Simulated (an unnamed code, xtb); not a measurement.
## Ranking isomers of C2H2FGa

3 gas-phase structures of C2H2FGa, found in a search over its isomers (lower ones may exist). Each was relaxed with GFN2-xTB:

A. `F/C=[CH]/[Ga]`, a singlet
B. `C#[C][GaH][F]`, a singlet
C. `F/C=[CH]\[Ga]`, a singlet

Task: Make a reasoned guess at their ranking by r2SCAN-D4/def2-SVP single-point energy.

Result: Calculated order at r2SCAN-D4/def2-SVP: B (0.0), A (11.2), C (12.8) kcal/mol.

Energies above the lowest of each column, in kcal/mol; the last columns are at B3LYP/6-31G* geometries:

```tsv
structure	GFN2-xTB	HF/STO-3G	r2SCAN-D4/def2-SVP	B3LYP/6-31G*	CCSD(T)/def2-TZVP
B	0.0	0.0	0.0	0.0	0.0
A	14.9	28.1	11.2	3.8	19.1
C	3.7	31.0	12.8	2.7	18.2
```

Every level run on B puts it lowest or level with the lowest. CCSD(T)/def2-TZVP orders those it was run on as B (0.0), C (18.2), A (19.1) kcal/mol. Less than 1 kcal/mol parts C and A, so the order within that pair means little. Some further structures that were screened fall inside this span and aren't listed.

Programs: unnamed code, xtb 6.7.1 (Pople sets with spherical d functions).

Wall times with 6 atoms in the input: unnamed code (15 runs), 0.68 s to 3.1 min each. They ran on one thread of Intel Xeon at 2.5 GHz (Skylake/Cascade Lake). Each time covers all that its run computed. The hosts were shared with other jobs. The unnamed code was a development build.
